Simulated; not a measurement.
**Nudged elastic band run: AlFH₆NP**

Input file:

```yaml
crystal:
  periodic: [false, false, false]
  atoms:
    - { symbol: Al, position_ang: [0.117177, 0.014286, -0.160804] }
    - { symbol: F, position_ang: [-0.222633, -0.701833, 1.314388] }
    - { symbol: "N", position_ang: [1.784333, -0.081294, -0.735551] }
    - { symbol: H, position_ang: [2.553948, -0.496074, -0.222235] }
    - { symbol: H, position_ang: [2.106984, 0.263459, -1.632389] }
    - { symbol: H, position_ang: [-1.060824, 0.573796, -1.040998] }
    - { symbol: P, position_ang: [0.367396, 2.88394, 1.637457] }
    - { symbol: H, position_ang: [1.371777, 2.312353, 0.792444] }
    - { symbol: H, position_ang: [-0.602861, 2.950717, 0.590537] }
    - { symbol: H, position_ang: [-0.084894, 1.611649, 2.105951] }
basis:
  gaussian: { orbitals: def2-SVP }
hamiltonian:
  xc: pbe0
  dispersion: d4
neb:
  order_check: false
  images: 7
  f_tol: 0.03
  max_iterations: 34
  final_atoms:
    - { symbol: Al, position_ang: [0.21227725, 0.56208733, -0.18537255] }
    - { symbol: F, position_ang: [-0.17665089, -0.28769907, 1.72174086] }
    - { symbol: "N", position_ang: [1.78188486, -0.06020764, -0.74051599] }
    - { symbol: H, position_ang: [1.90169545, -0.88250247, -1.32137465] }
    - { symbol: H, position_ang: [2.6888867, 0.31284658, -0.48584786] }
    - { symbol: H, position_ang: [-1.13484102, 0.1369633, -0.90184197] }
    - { symbol: P, position_ang: [0.28201824, 2.51467457, 1.17785969] }
    - { symbol: H, position_ang: [1.50401385, 3.10650553, 0.7594899] }
    - { symbol: H, position_ang: [-0.61241839, 3.36301099, 0.4721255] }
    - { symbol: H, position_ang: [-0.11646305, 0.56531989, 2.15253705] }
  initial_path:
    images:
      - { positions_ang: [[0.117177, 0.014286, -0.160804], [-0.222633, -0.701833, 1.314388], [1.784333, -0.081294, -0.735551], [2.553948, -0.496074, -0.222235], [2.106984, 0.263459, -1.632389], [-1.060824, 0.573796, -1.040998], [0.367396, 2.88394, 1.637457], [1.371777, 2.312353, 0.792444], [-0.602861, 2.950717, 0.590537], [-0.084894, 1.611649, 2.105951]] }
      - { positions_ang: [[0.10087132, 0.00642995, -0.13381978], [-0.18483815, -0.53982707, 1.48155763], [1.78038849, -0.0460695, -0.77900092], [2.48621049, -0.5811406, -0.45332835], [2.13070536, 0.44707383, -1.5105268], [-1.10773528, 0.41748433, -1.00921552], [0.28255843, 2.76695825, 1.4292513], [1.15552867, 2.34736254, 1.12958619], [-0.23634939, 3.01728003, 0.43828086], [-0.07693693, 1.49544725, 2.0560154]] }
      - { positions_ang: [[0.08456564, -0.00142611, -0.10683556], [-0.1470433, -0.37782114, 1.64872725], [1.77644397, -0.01084501, -0.82245085], [2.41847299, -0.6662072, -0.68442169], [2.15442672, 0.63068865, -1.3886646], [-1.15464656, 0.26117266, -0.97743304], [0.19772085, 2.6499765, 1.2210456], [0.93928034, 2.38237209, 1.46672838], [0.13016221, 3.08384307, 0.28602472], [-0.06897986, 1.3792455, 2.00607979]] }
      - { positions_ang: [[0.06825996, -0.00928216, -0.07985134], [-0.10924846, -0.21581522, 1.81589688], [1.77249946, 0.02437949, -0.86590077], [2.35073548, -0.7512738, -0.91551504], [2.17814807, 0.81430348, -1.2668024], [-1.20155783, 0.10486099, -0.94565056], [0.11288328, 2.53299475, 1.01283989], [0.72303201, 2.41738163, 1.80387057], [0.49667382, 3.1504061, 0.13376858], [-0.0610228, 1.26304375, 1.95614419]] }
      - { positions_ang: [[0.05195429, -0.01713822, -0.05286712], [-0.07145361, -0.05380929, 1.9830665], [1.76855494, 0.05960399, -0.9093507], [2.28299798, -0.83634041, -1.14660839], [2.20186943, 0.9979183, -1.14494019], [-1.24846911, -0.05145068, -0.91386808], [0.02804571, 2.416013, 0.80463419], [0.50678367, 2.45239117, 2.14101276], [0.86318542, 3.21696913, -0.01848756], [-0.05306573, 1.146842, 1.90620858]] }
      - { positions_ang: [[0.09203503, 0.12766817, -0.08599348], [-0.09775293, -0.11228173, 1.91773509], [1.77188742, 0.02965108, -0.86714202], [2.18767235, -0.84788092, -1.19029995], [2.32362375, 0.82665037, -0.98016711], [-1.22006209, -0.00434719, -0.91086155], [0.09153884, 2.44067839, 0.89794056], [0.75609122, 2.61591976, 1.79563205], [0.49428447, 3.2534796, 0.10416571], [-0.06891506, 1.00146147, 1.9677907]] }
      - { positions_ang: [[0.13211577, 0.27247456, -0.11911983], [-0.12405225, -0.17075418, 1.85240368], [1.7752199, -0.00030182, -0.82493334], [2.09234671, -0.85942144, -1.23399152], [2.44537807, 0.65538244, -0.81539403], [-1.19165506, 0.04275631, -0.90785502], [0.15503198, 2.46534379, 0.99124694], [1.00539876, 2.77944835, 1.45025133], [0.12538352, 3.28999006, 0.22681897], [-0.08476439, 0.85608095, 2.02937282]] }
      - { positions_ang: [[0.17219651, 0.41728094, -0.15224619], [-0.15035157, -0.22922662, 1.78707227], [1.77855238, -0.03025473, -0.78272466], [1.99702108, -0.87096196, -1.27768308], [2.56713239, 0.48411451, -0.65062094], [-1.16324804, 0.0898598, -0.90484849], [0.21852511, 2.49000918, 1.08455331], [1.2547063, 2.94297694, 1.10487061], [-0.24351744, 3.32650052, 0.34947224], [-0.10061372, 0.71070042, 2.09095494]] }
      - { positions_ang: [[0.21227725, 0.56208733, -0.18537255], [-0.17665089, -0.28769907, 1.72174086], [1.78188486, -0.06020764, -0.74051599], [1.90169545, -0.88250247, -1.32137465], [2.6888867, 0.31284658, -0.48584786], [-1.13484102, 0.1369633, -0.90184197], [0.28201824, 2.51467457, 1.17785969], [1.50401385, 3.10650553, 0.7594899], [-0.61241839, 3.36301099, 0.4721255], [-0.11646305, 0.56531989, 2.15253705]] }
```

Run as:

```bash
$ dft run input.yaml --threads 2 --pin off --max-ram 3072MiB --backend cpu --events-out ev --progress --plain --runs-dir out
```

Output, in part (warnings, iteration lines):

```
NEB end point (image 0): max|allowed force component| = 1.414e-2 eV/Å (the criterion of neb.relax_end_points is 1.000e-2)
NEB end point (image 8): max|allowed force component| = 2.100e-2 eV/Å (the criterion of neb.relax_end_points is 1.000e-2)
NEB iter   1: max|band force component| = 5.930e1 eV/Å  barrier→ = 17.5439 eV  barrier← = 16.5388 eV  Δτ_max = 0.2000 Å  (232 SCF iters)
NEB iter   2: max|band force component| = 1.370e1 eV/Å  barrier→ = 4.3659 eV  barrier← = 3.3608 eV  Δτ_max = 0.2000 Å  (210 SCF iters)
NEB iter   3: max|band force component| = 8.470e0 eV/Å  barrier→ = 2.2009 eV  barrier← = 1.1958 eV  Δτ_max = 0.2000 Å  (197 SCF iters)
NEB iter   4: max|band force component| = 3.916e0 eV/Å  barrier→ = 1.6584 eV  barrier← = 0.6533 eV  Δτ_max = 0.2000 Å  (193 SCF iters)
NEB iter   5: max|band force component| = 1.577e0 eV/Å  barrier→ = 1.6164 eV  barrier← = 0.6113 eV  Δτ_max = 0.2000 Å  (188 SCF iters)
NEB iter   6: max|band force component| = 1.256e0 eV/Å  barrier→ = 1.5536 eV  barrier← = 0.5485 eV  Δτ_max = 0.2000 Å  (191 SCF iters)
NEB iter   7: max|band force component| = 1.224e0 eV/Å  barrier→ = 1.4793 eV  barrier← = 0.4742 eV  Δτ_max = 0.1986 Å  (188 SCF iters)
NEB iter   8: max|band force component| = 1.092e0 eV/Å  barrier→ = 1.4180 eV  barrier← = 0.4129 eV  Δτ_max = 0.1966 Å  (187 SCF iters)
NEB iter   9: max|band force component| = 5.935e-1 eV/Å  barrier→ = 1.3604 eV  barrier← = 0.3553 eV  Δτ_max = 0.1953 Å  (185 SCF iters)
NEB iter  10: max|band force component| = 5.210e-1 eV/Å  barrier→ = 1.3246 eV  barrier← = 0.3195 eV  Δτ_max = 0.1959 Å  (185 SCF iters)
NEB iter  11: max|band force component| = 4.211e-1 eV/Å  barrier→ = 1.3026 eV  barrier← = 0.2975 eV  CI = image 4  Δτ_max = 0.1973 Å  (186 SCF iters)
NEB iter  12: max|band force component| = 6.666e-1 eV/Å  barrier→ = 1.3115 eV  barrier← = 0.3064 eV  CI = image 4  Δτ_max = 0.0998 Å  (187 SCF iters)
NEB iter  13: max|band force component| = 3.422e-1 eV/Å  barrier→ = 1.3024 eV  barrier← = 0.2973 eV  CI = image 4  Δτ_max = 0.1968 Å  (180 SCF iters)
NEB iter  14: max|band force component| = 2.950e-1 eV/Å  barrier→ = 1.2931 eV  barrier← = 0.2880 eV  CI = image 4  Δτ_max = 0.0994 Å  (180 SCF iters)
NEB iter  15: max|band force component| = 2.466e-1 eV/Å  barrier→ = 1.2752 eV  barrier← = 0.2701 eV  CI = image 4  Δτ_max = 0.0981 Å  (173 SCF iters)
NEB iter  16: max|band force component| = 2.731e-1 eV/Å  barrier→ = 1.2715 eV  barrier← = 0.2664 eV  CI = image 4  Δτ_max = 0.0499 Å  (179 SCF iters)
NEB iter  17: max|band force component| = 2.995e-1 eV/Å  barrier→ = 1.2704 eV  barrier← = 0.2653 eV  CI = image 4  Δτ_max = 0.0501 Å  (170 SCF iters)
NEB iter  18: max|band force component| = 2.875e-1 eV/Å  barrier→ = 1.2687 eV  barrier← = 0.2636 eV  CI = image 4  Δτ_max = 0.0502 Å  (172 SCF iters)
NEB iter  19: max|band force component| = 2.732e-1 eV/Å  barrier→ = 1.2672 eV  barrier← = 0.2622 eV  CI = image 4  Δτ_max = 0.0502 Å  (172 SCF iters)
NEB iter  20: max|band force component| = 2.482e-1 eV/Å  barrier→ = 1.2670 eV  barrier← = 0.2619 eV  CI = image 4  Δτ_max = 0.0501 Å  (172 SCF iters)
NEB iter  21: max|band force component| = 2.254e-1 eV/Å  barrier→ = 1.2673 eV  barrier← = 0.2622 eV  CI = image 4  Δτ_max = 0.1042 Å  (176 SCF iters)
NEB iter  22: max|band force component| = 3.311e-1 eV/Å  barrier→ = 1.2670 eV  barrier← = 0.2619 eV  CI = image 4  Δτ_max = 0.0507 Å  (182 SCF iters)
NEB iter  23: max|band force component| = 1.961e-1 eV/Å  barrier→ = 1.2670 eV  barrier← = 0.2619 eV  CI = image 4  Δτ_max = 0.0504 Å  (177 SCF iters)
NEB iter  24: max|band force component| = 1.861e-1 eV/Å  barrier→ = 1.2668 eV  barrier← = 0.2617 eV  CI = image 4  Δτ_max = 0.0503 Å  (174 SCF iters)
NEB iter  25: max|band force component| = 1.422e-1 eV/Å  barrier→ = 1.2666 eV  barrier← = 0.2615 eV  CI = image 4  Δτ_max = 0.0503 Å  (176 SCF iters)
NEB iter  26: max|band force component| = 9.479e-2 eV/Å  barrier→ = 1.2665 eV  barrier← = 0.2614 eV  CI = image 4  Δτ_max = 0.0503 Å  (165 SCF iters)
NEB iter  27: max|band force component| = 9.079e-2 eV/Å  barrier→ = 1.2665 eV  barrier← = 0.2614 eV  CI = image 4  Δτ_max = 0.0251 Å  (161 SCF iters)
NEB iter  28: max|band force component| = 7.509e-2 eV/Å  barrier→ = 1.2665 eV  barrier← = 0.2614 eV  CI = image 4  Δτ_max = 0.0250 Å  (150 SCF iters)
NEB iter  29: max|band force component| = 4.037e-2 eV/Å  barrier→ = 1.2664 eV  barrier← = 0.2613 eV  CI = image 4  Δτ_max = 0.0500 Å  (152 SCF iters)
NEB iter  30: max|band force component| = 6.689e-2 eV/Å  barrier→ = 1.2664 eV  barrier← = 0.2613 eV  CI = image 4  Δτ_max = 0.0250 Å  (163 SCF iters)
NEB iter  31: max|band force component| = 7.393e-2 eV/Å  barrier→ = 1.2664 eV  barrier← = 0.2613 eV  CI = image 4  Δτ_max = 0.0125 Å  (155 SCF iters)
NEB iter  32: max|band force component| = 5.847e-2 eV/Å  barrier→ = 1.2664 eV  barrier← = 0.2613 eV  CI = image 4  Δτ_max = 0.0125 Å  (138 SCF iters)
NEB iter  33: max|band force component| = 6.038e-2 eV/Å  barrier→ = 1.2664 eV  barrier← = 0.2613 eV  CI = image 4  Δτ_max = 0.0125 Å  (137 SCF iters)
NEB iter  34: max|band force component| = 6.187e-2 eV/Å  barrier→ = 1.2664 eV  barrier← = 0.2613 eV  CI = image 4  Δτ_max = 0.0250 Å  (134 SCF iters)
Error: NEB band did not converge after 34 iterations: max|band force component| = 6.19e-2 eV/Å (threshold 3.0e-2); raise `neb.max_iterations` in a new run, which can start from the last band evaluated (`neb.initial_path`, with `crystal.atoms` and `neb.final_atoms` set to its first and last images), …
```

It did not converge within its limit. The band didn't meet its force threshold, so its energies are provisional: the largest band force was still 0.06 eV/Å, and over the last iterations the top stayed at 1.27 eV. Neighbouring images lie up to 2.1 Å apart, so the band is torn or far too coarse. Inner images lie below an end point, which means an intermediate or an end that isn't the lowest structure nearby. The orbitals stay closed-shell, which can raise the energy where a bond breaks towards radicals; this wasn't checked here.

Final band (atoms are numbered from 1 in the order of the input):

```csv
image,path coordinate (Å),energy (eV),P7–H10 (Å),Al1–P7 (Å),F2–H10 (Å)
0,0.00,0.00,1.43,3.40,2.45
1,2.12,0.06,1.43,3.49,2.49
2,4.25,0.06,1.43,3.29,2.43
3,6.39,-0.29,1.42,2.61,2.96
4,8.53,1.27,2.31,2.39,0.97
5,10.19,1.10,2.43,2.39,0.95
6,11.85,1.17,2.56,2.40,0.94
7,13.50,1.17,2.55,2.38,0.94
8,15.16,1.01,2.22,2.38,0.96
```

The run took 27 min on 2 threads of Intel(R) Xeon(R) Processor @ 2.50GHz (Skylake/Cascade Lake), on a shared host, peak memory 0.22 GiB.
